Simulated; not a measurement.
Reaction (silylene formation by 1,1-elimination): `CC(=S)[SiH2]O` → `CC=S` + `O[SiH]`

Program: an electronic-structure code. Geometries: PBE0-D4/def2-TZVP. ΔE: electronic, gas phase. CCSD(T)/CBS adds triple-zeta CCSD(T) − MP2 to the extrapolated MP2 energy (def2 sets, frozen cores). This one scheme is used for every species. DFT in def2-TZVPP. HSE06 is defined as in plane-wave codes. Each species was taken in one conformer, which may not be the lowest.

| level | ΔE (kJ/mol) | difference from CCSD(T)/CBS |
| --- | --- | --- |
| revPBE-D4 | 192.0 | -2.9 |
| r2SCAN-D4 | 212.1 | 17.2 |
| r2SCAN0-D4 | 215.8 | 20.9 |
| HSE06-D4 | 204.8 | 9.9 |
| B2PLYP | 184.1 | -10.8 |
| revPBE | 163.9 | -31.0 |
| r2SCAN | 209.0 | 14.1 |
| RPA@PBE/def2-TZVPP | 167.8 | -27.1 |
| CCSD/def2-SVP | 171.8 | -23.1 |
| HF/def2-TZVPP | 174.1 | -20.8 |
| MP2/def2-TZVPP | 206.4 | 11.5 |
| SCS-MP2/def2-TZVPP | 193.0 | -1.9 |
| CCSD/def2-TZVPP | 183.3 | -11.6 |
| SCS-MP2/def2-QZVPP | 197.4 | 2.5 |
| HF/CBS(def2) | 173.8 | -21.1 |
| CCSD/CBS(def2) | 190.5 | -4.4 |
| CCSD(T)/CBS | 194.9 | 0 |

What do rigid-rotor, harmonic-oscillator terms from PBE0-D4/def2-TZVP frequencies (298.15 K, 1 bar) make of the CCSD(T)/CBS value? (Best estimate.)

Computed: ΔZPE = -3.0 kJ/mol, ΔH = +194.0 kJ/mol, ΔS = 161 J/(mol·K), ΔG = +145.9 kJ/mol.

Largest T1 diagnostic among the species: 0.016.

The D4 term adds +19.1 kJ/mol with B3LYP and +10.3 kJ/mol with PBE0; it sums over pairs of atoms, weighted by their polarisabilities, and B3LYP, whose exchange is more repulsive, gets the larger term. From BLYP to BHLYP (50 % exact exchange), in def2-TZVPP and without D4, ΔE moves by +32.7 kJ/mol. At CCSD(T), def2-SVP lies −20.2 kJ/mol from the extrapolated value and def2-TZVPP −7.2 kJ/mol.

B3LYP here is the variant with VWN-RPA as its local correlation; programs differ in this.

CCSD(T)/CBS has its own doubt, a few kJ/mol and more with outer-core shells, so smaller differences from it don't rank the levels.

Wall times of runs on species here (4 to 11 atoms): CCSD(T)/def2-SVP single point (3 runs), 0.2 to 3.6 s each; PBE-D4/def2-TZVPP single point (3 runs), 0.4 to 2.1 s each; r2SCAN0-D4/def2-TZVPP single point (3 runs), 0.7 to 3.7 s each; PBE0-D4/def2-TZVP relaxation (3 runs), 2.1 to 21 s each; CCSD(T)/def2-TZVPP single point (3 runs), 1 to 48 s each; PBE0-D4/def2-TZVP vibrational analysis (3 runs), 6 s to 2 min each. They ran on 4 threads of various Arm Neoverse and Intel Xeon processors. The hosts were shared with other jobs. The program was a development build.
